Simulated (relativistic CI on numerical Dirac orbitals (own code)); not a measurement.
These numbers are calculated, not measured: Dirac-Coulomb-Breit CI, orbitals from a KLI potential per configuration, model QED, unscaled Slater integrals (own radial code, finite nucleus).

CI space (outside the closed core [Ar] 3d10 4s2): 4p6.4d10.4f14, 4p6.4d10.4f13.5s, 4p6.4d10.4f12.5s2, 4p6.4d10.4f13.5p, 4p6.4d10.4f12.5s.5p, 4p6.4d10.4f13.5d, 4p6.4d9.4f14.5s, 4p6.4d10.4f12.5p2, 4p6.4d10.4f12.5s.5d, 4p6.4d9.4f13.5s2, 4p6.4d10.4f13.5f, 4p6.4d10.4f12.5p.5d, 4p6.4d9.4f13.5s.5p, 4p6.4d9.4f14.5p, 4p6.4d10.4f13.6s, 4p6.4d10.4f13.5g, 4p6.4d10.4f12.5d2, 4p6.4d9.4f13.5p2, 4p6.4d9.4f13.5s.5d, 4p6.4d8.4f14.5s2, 4p6.4d10.4f13.6p, 4p6.4d9.4f14.5d, 4p5.4d10.4f13.5s2, 4p6.4d10.4f13.6d, 4p6.4d9.4f13.5p.5d, 4p5.4d10.4f14.5s, 4p6.4d8.4f14.5s.5p, 4p5.4d10.4f13.5s.5p, 4p6.4d10.4f13.6f, 4p6.4d9.4f14.5f, 4p6.4d10.4f13.7s, 4p6.4d9.4f13.5d2, 4p6.4d8.4f14.5p2, 4p6.4d8.4f14.5s.5d, 4p6.4d10.4f13.7p, 4p5.4d10.4f14.5p. Levels of other configurations are missing.

At this charge energies of transitions that change n are usually good to better than 1 %, and those within a shell (Δn = 0) to a few per cent.

Outline of the computed level scheme of Db XLVI. Lowest level of each configuration: 4p6.4d10.4f14 1S_0 at 0.000 eV; 4p6.4d10.4f13.5s 3F°_4 at 324.422 eV; 4p6.4d10.4f13.5p 3D_3 at 422.301 eV; 4p6.4d10.4f12.5s2 3H_6 at 660.047 eV; 4p6.4d10.4f12.5s.5p 5G°_6 at 746.892 eV; 4p6.4d10.4f13.5d 3P°_2 at 751.643 eV.

Some strong electric-dipole decays among the lowest 45 levels: 4p6.4d10.4f13.5d 3P°_2 → 4p6.4d10.4f13.5p 3D_3 (2.6e+12 s⁻¹); 4p6.4d10.4f13.5d 3F°_3 → 4p6.4d10.4f13.5p 3D_3 (2.2e+12 s⁻¹); 4p6.4d10.4f13.5d 3G°_4 → 4p6.4d10.4f13.5p 3G_4 (1.8e+12 s⁻¹); 4p6.4d10.4f13.5p 3G_5 → 4p6.4d10.4f13.5s 3F°_4 (1.7e+12 s⁻¹); 4p6.4d10.4f13.5p 3G_4 → 4p6.4d10.4f13.5s 3F°_3 (1.7e+12 s⁻¹); 4p6.4d10.4f13.5p 3D_1 → 4p6.4d10.4f13.5s 3F°_2 (1.6e+12 s⁻¹); 4p6.4d10.4f13.5p 1D_2 → 4p6.4d10.4f13.5s 1F°_3 (1.6e+12 s⁻¹); 4p6.4d10.4f13.5d 3H°_5 → 4p6.4d10.4f13.5p 3G_4 (1.5e+12 s⁻¹).

LS names give the leading component of a level, which can be under half, so a name can repeat, a term be missing and a line seem to break the LS rules.

Run time: the run behind this took 6.7 s on one thread (processor not recorded).
